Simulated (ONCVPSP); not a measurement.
## LDA (Perdew-Zunger) ONCV dataset for mercury (Hg), scalar-relativistic all-electron reference.

Hg (Z = 80), optimised norm-conserving Vanderbilt (ONCV), made with ONCVPSP 4.0.1 (LDA (Perdew-Zunger), scalar-relativistic). Core [Kr] 4d10 4f14, reference 5s2 5p6 5d10 6s2. Waves: 5s+6s: rc 1.45 bohr, ncon 4, nbas 7, qcut 6.6 1/bohr, 2 projectors; 5p: rc 1.00 bohr, ncon 4, nbas 8, qcut 9.2 1/bohr, 1 projector; 5d: rc 1.90 bohr, ncon 3, nbas 8, qcut 9.2 1/bohr, 1 projector. Local part: polynomial inside 0.95 bohr (lpopt 5, dvloc0 -1 Ha). Core correction: Teter function, parameters optimised by the program.

All-electron outer shells of the reference configuration (LDA (Perdew-Zunger), scalar-relativistic, ld1.x):

```
shell  level (eV)  outermost node (bohr)  outermost maximum (bohr)
   5s     -118.56                   0.47                      0.82
   4f      -96.34                      –                      0.37
   5p      -66.76                   0.51                      0.92
   5d      -10.07                   0.55                      1.17
   6s       -7.13                   1.08                      2.21
```

Task: Does the generator finish with these settings?

Result: Yes, a potential is produced and its reference levels are reproduced.

Task: Estimate the cutoffs (Ha) at which the residual kinetic energy of the hardest occupied pseudo-wave falls to 1 and 0.1 mHa per electron.

Result: 45 Ha and 163 Ha.

Task: Does the potential have ghost states?

Result: No bound ghost flagged; GHOST(+) flagged for s at 19.8 eV.

Task: Which valence shell sets the plane-wave cutoff?

Result: 5p: 45 Ha for 1 mHa per electron, against 23 Ha for 5d.

Task: Tests: 5s2 5p6 5d10 6s1; 5s2 5p6 5d10 6s0; 5s2 5p6 5d9 6s0; 5s2 5p6 5d10 6s1 6p1. Which has the largest error in its energy relative to the reference configuration, and how large is it?

Result: 5s2 5p6 5d10 6s1 6p1, with +93 meV (all-electron minus pseudo) on +6.16 eV.

Time and hardware: the ONCVPSP run behind this took 4.3 s of wall time on one thread (processor not recorded).
